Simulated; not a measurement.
`BB1C=NC1` + `C[SiH2]N` → `BN[SiH2]C` + `B1C=NC1` at 600 K and 1 bar (cleavage of the B–B bond).

Calculated with an electronic-structure code (gas phase, PBE0-D4/def2-TZVP geometries, no zero-point term in ΔE). CBS: MP2 limit from def2 TZ/QZ plus the TZ coupled-cluster correction, frozen cores. This one scheme is used for every species. One conformer a species, not always the lowest. Close contacts that the SMILES don't draw, and that count in the energies: N···B 1.93 Å in `BB1C=NC1`; N···B 1.89 Å in `B1C=NC1`.

```tsv
species	CCSD(T)/CBS energy (Eh)	H − E (kJ/mol)	S (J/(mol·K))
`BB1C=NC1`	-183.29507	240.0	384.2
`C[SiH2]N`	-386.08232	261.1	384.5
`BN[SiH2]C`	-411.50828	304.7	427.5
`B1C=NC1`	-157.92628	195.2	323.6
```

H − E and S are ideal-gas, rigid-rotor, harmonic terms from PBE0-D4/def2-TZVP, for one conformer and one mirror image of each species. 1 Eh = 2625.50 kJ/mol, R = 8.31446 J/(mol·K).

**Question.** By hand: ΔE, ΔH, ΔS and ΔG.

**Answer.** ΔE = (-411.50828) + (-157.92628) − (-183.29507) − (-386.08232) = -0.05717 Eh = -150.1 kJ/mol. Δ(H − E) = 304.7 + 195.2 − 240.0 − 261.1 = -1.2, so ΔH = -151.3 kJ/mol. ΔS = 427.5 + 323.6 − 384.2 − 384.5 = -17.6 J/(mol·K). ΔG = -151.3 − 600 × (-17.6)/1000 = -140.7 kJ/mol.

**Question.** By hand: the equilibrium constant, and the temperature at which ΔG would vanish if ΔH and ΔS stayed fixed.

**Answer.** log₁₀ K = −ΔG/(RT ln 10) = 12.2. ΔG = 0 at ΔH/ΔS = 8597 K, far beyond where these terms or the molecules hold.

ΔH outweighs TΔS. A doubt of 5 kJ/mol in ΔE shifts log₁₀ K by 0.4 here. Other conformers and mirror images would add mixing entropy, several J/(mol·K) or more a flexible species. Modes under 60 cm⁻¹, often nearly free rotors, make the harmonic entropy too high. These are equilibria of isolated gas molecules and say nothing of rates. Largest T1 diagnostic: 0.015 (customary marks: 0.02 for closed shells, 0.045 for open ones).

Wall-clock times of runs on species here (8 to 12 atoms): PBE0-D4/def2-TZVP relaxation (4 runs), 16 to 44 s each; PBE0-D4/def2-TZVP vibrational analysis (4 runs), 76 s to 3.8 min each. They ran on 2 threads of Arm Neoverse V1 or Arm Neoverse V2 (where recorded). Some hosts were shared with other jobs. The program was a development build.
